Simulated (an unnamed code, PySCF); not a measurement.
A series of gas-phase deprotonation energy values:

A. C#C (C2H2) [acetylene] → [C-]#C + H+
B. ClC(Cl)Cl → Cl[C-](Cl)Cl + H+
C. C1CO1 → [CH-]1CO1 + H+
D. CC[SiH3] [ethylsilane] → C[CH-][SiH3] + H+

Quantity: gas-phase deprotonation energy (enthalpy at 298 K, with B3LYP-D3(BJ) rigid-rotor harmonic-oscillator terms from PySCF), kJ/mol. Structures are relaxed separately at B3LYP-D3(BJ)/def2-TZVP in the unnamed code. Valence correlation only, unless marked. No spin-orbit coupling. Non-relativistic. CBS(X,Y): correlation extrapolated as X^-3; Hartree-Fock from the larger set. [CCSD(T)-MP2]/basis is that difference in the basis named. Anions need diffuse functions, which plain sets lack and def2-D sets hold few of.

```tsv
	SVWN5/def2-TZVPD (unnamed code)	BHLYP-D3(BJ)/def2-TZVPD (unnamed code + dftd3)	PBE-QIDH/def2-TZVPD (unnamed code)	RI-MP2/CBS(aug-cc-pV(T+d)Z,aug-cc-pV(Q+d)Z)+[CCSD(T)-MP2]/aug-cc-pV(T+d)Z (unnamed code)
A	1553.4	1594.6	1590.3	1580.4
B	1475.6	1523.1	1522.8	1504.6
C	1662.5	1719.1	1711.7	1695.9
D	1590.8	1662.7	1649.7	1642.4
```
